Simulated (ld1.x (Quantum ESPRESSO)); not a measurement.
## Tl (Z = 81): excitation energies, all-electron against PAW

| Quantity | Value |
| --- | --- |
| Element | Tl (Z = 81) |
| Generator | ld1.x (Quantum ESPRESSO) 7.5 |
| Type | PAW |
| Functional | PBE |
| Relativity | scalar-relativistic |
| Frozen core | [Kr] 4d10 4f14 |
| Valence charge | 21 |
| Reference configuration | 5s2 5p6 5d10 6s2 6p1 |
| Partial waves | 5s (bound): rcut 1.10, rcutus 1.25 bohr; 6s (bound): rcut 1.10, rcutus 1.25 bohr; 5p (bound): rcut 1.35, rcutus 1.55 bohr; 6p (bound): rcut 1.35, rcutus 1.55 bohr; 5d (bound): rcut 1.55, rcutus 1.65 bohr; 5d channel at 0.25 Ry: rcut 1.55, rcutus 1.65 bohr |
| Local potential | all-electron potential smoothed inside 1.35 bohr (lloc = -1) |
| Core correction | Bessel-smoothed model core inside 1.05 bohr |
| Augmentation charge | BESSEL, radius 1.20 bohr |

Energies are relative to the spin-unpolarised reference configuration 5s2 5p6 5d10 6s2 6p1; without spin polarisation the order of configurations can differ from experiment. The frozen-core shift is the all-electron ΔE with the core orbitals held at their reference shape minus the fully relaxed ΔE.

Its overlap operator is not positive definite in a basis up to 400 Ry (lowest eigenvalue p -0.0044), so the file is unfit for use: the generalised eigenproblem breaks down once the basis is large enough, and its test numbers describe a broken file.

| valence configuration | charge | ΔE all-electron (eV) | error AE − PS (meV) | frozen-core shift (meV) |
| --- | --- | --- | --- | --- |
| 5s2 5p6 5d10 6s2 6p0 | +1 | 5.167 | -2.3 | +2.4 |
| 5s2 5p6 5d10 6s1 6p0 | +2 | 25.947 | -8.4 | +9.1 |
| 5s2 5p6 5d10 6s0 6p0 | +3 | 56.087 | -15 | +19 |
| 5s1 5p6 5d10 6s2 6p1 | +1 | 138.528 | -100 | +146 |
| 5s2 5p6 5d10 6s1 6p2 | 0 | 7.403 | +0.4 | +1.6 |
| 5s2 5p6 5d10 6s2 6p1.3 | -0.3 | -0.494 | +0.2 | -0.2 |
| 5s2 5p6 5d10 6s1 6p1 | +1 | 13.444 | -2.4 | +3.9 |

Levels in the configuration 5s2 5p6 5d10 6s2 6p0:

```tsv
level	all-electron (eV)	pseudo (eV)
5s	-138.281	-138.283
5p	-83.388	-83.387
5d	-22.755	-22.754
6s	-16.309	-16.309
```

A variational frozen-core shift is positive and of second order in the change. This column holds negative values, so the frozen-core run of ld1.x carries numerical noise or an error of first order here, and the column gives no more than the rough size of the effect.

The ghost test of this file was not conclusive.

The calculation behind this took 5.2 s of wall time on one thread (processor not recorded).
